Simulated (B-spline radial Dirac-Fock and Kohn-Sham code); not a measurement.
# Cf³⁺: M5-N45N45 lines in intermediate coupling

System: the Cf³⁺ ion in the configuration [Rn] 5f7 6d2 (an excited configuration).

The run's input, task.json:

```json
{"items": [{
  "Z": 98,
  "q": 3,
  "cfg": [[1, 0, 2], [2, 0, 2], [2, 1, 6], [3, 0, 2], [3, 1, 6], [3, 2, 10], [4, 0, 2], [4, 1, 6], [4, 2, 10], [4, 3, 14], [5, 0, 2], [5, 1, 6], [5, 2, 10], [5, 3, 7], [6, 0, 2], [6, 1, 6], [6, 2, 2]],
  "A": 251,
  "rrms": 5.8435,
  "do": ["binding", "quiet", "double"]
}]}
```

Launch: `python xray_run.py task.json out`

These are calculated numbers from a radial finite-basis atomic code; the model is Dirac-Fock (average of configuration) total-energy differences with a finite nucleus, the Breit interaction including its frequency dependence, and self-energy and vacuum-polarisation corrections. The two-hole levels come from diagonalising the Coulomb interaction among the jj configurations; intensities are independent-particle Coulomb rates. Kinetic energies are from the vacuum level. Electron correlation is not included. Open outer shells are spectators and are not coupled to the holes.

```
kinetic energy (eV)  J  leading jj holes (weight)  leading LS term (weight)
             2153.6  0                N4N4 (0.99)                ³P0 (0.53)
             2166.6  2                N4N4 (1.00)                ³F2 (0.63)
             2221.1  4                N4N5 (1.00)                ¹G4 (0.85)
             2222.0  1                N4N5 (1.00)                ³P1 (1.00)
             2224.2  2                N4N5 (1.00)                ³P2 (0.51)
             2229.4  3                N4N5 (1.00)                ³F3 (1.00)
             2272.5  0                N5N5 (0.99)                ¹S0 (0.53)
             2283.4  2                N5N5 (1.00)                ¹D2 (0.49)
             2288.0  4                N5N5 (1.00)                ³F4 (0.85)
```

The intensity is shared as follows: 2288.0 eV 26.7 %, 2221.1 eV 21.4 %, 2283.4 eV 18.9 %, 2229.4 eV 10.4 %, 2224.2 eV 9.9 %, 2222.0 eV 6.4 %, 2272.5 eV 5.6 %, 2166.6 eV 0.5 %, 2153.6 eV 0.2 %.

The strongest line, by its leading LS label ³F4, lies at 2288.0 eV. The mean weight of the leading component is 1.00 in jj and 0.71 in LS coupling, so jj labels describe these levels better.
